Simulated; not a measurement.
`[GaH2][c]1ccccc1` at its PBE0-D4/def2-TZVP geometry, where that method's forces vanish. Total charge 0; spin multiplicity 1.

```xyz
14

Ga    0.9098   -2.5436    0.2264
C     0.2543   -0.7133    0.0650
C    -0.4956   -0.1213    1.0860
C    -0.9618    1.1798    0.9726
C    -0.6847    1.9155   -0.1709
C     0.0575    1.3492   -1.1976
C     0.5207    0.0476   -1.0774
H     0.5861   -3.3640    1.5258
H     1.7494   -3.1603   -0.9489
H    -0.7205   -0.6853    1.9865
H    -1.5417    1.6220    1.7752
H    -1.0483    2.9330   -0.2623
H     0.2743    1.9236   -2.0915
H     1.1003   -0.3828   -1.8888
```

(1) What forces (eV/Å) does B3LYP-D4/def2-TZVPP give on these atoms in the Gaussian-basis code of the program? (Estimate.)

Answers

(1) The program gave:
```
Ga1  0.047 -0.133  0.012
C2   0.009 -0.028  0.002
C3  -0.054 -0.097  0.186
C4  -0.109  0.072  0.158
C5  -0.074  0.205 -0.018
C6   0.047  0.098 -0.175
C7   0.114 -0.068 -0.170
H8   0.005  0.005 -0.012
H9  -0.007  0.001  0.013
H10  0.017  0.045 -0.067
H11  0.038 -0.029 -0.054
H12  0.025 -0.069  0.007
H13 -0.015 -0.037  0.060
H14 -0.044  0.035  0.060
```

B3LYP here is the variant with VWN-RPA as its local correlation; programs differ in this.

Wall times of runs on this molecule (14 atoms): PBE0-D4/def2-TZVPP single point, 7.5 s; B3LYP-D4/def2-TZVPP single point, 12 s; PBE0-D4/def2-TZVP relaxation, 47 s; PBE0-D4/def2-TZVP vibrational analysis, 8.4 min. They ran on 4 threads of Arm Neoverse V1. The hosts were shared, and the program was a development build.
